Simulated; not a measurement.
Problem. All-electron calculation, scalar-relativistic Kohn-Sham, PBE, spin-unpolarised, spherical densities, finite nucleus; Fermi nuclear charge, rms radius of each element as measured or else 0.836 A^(1/3) + 0.57 fm. Program: a radial shooting solver on a logarithmic mesh with Libxc functionals. Response by self-consistent Sternheimer equations with the Hartree and adiabatic LDA kernel, the relativistic mass of each level held fixed and spin-orbit coupling left out. For heavy and open-shell atoms this level of theory can miss by tens of per cent. Rank Cu, Cd, At2+, Hg3+, Kr, Ne+, Sn (NIST ground configurations) by static dipole polarisability, largest first.

Solution. Sn 66.98, Cd 47.44, Cu 42.02, Kr 18.15, At2+ 16.39, Hg3+ 5.739, Ne+ 1.413 bohr^3.

Time and hardware: 7 timed runs behind this took 0.12 to 0.75 s of wall time each (median 0.49 s), on one thread (processor not recorded).
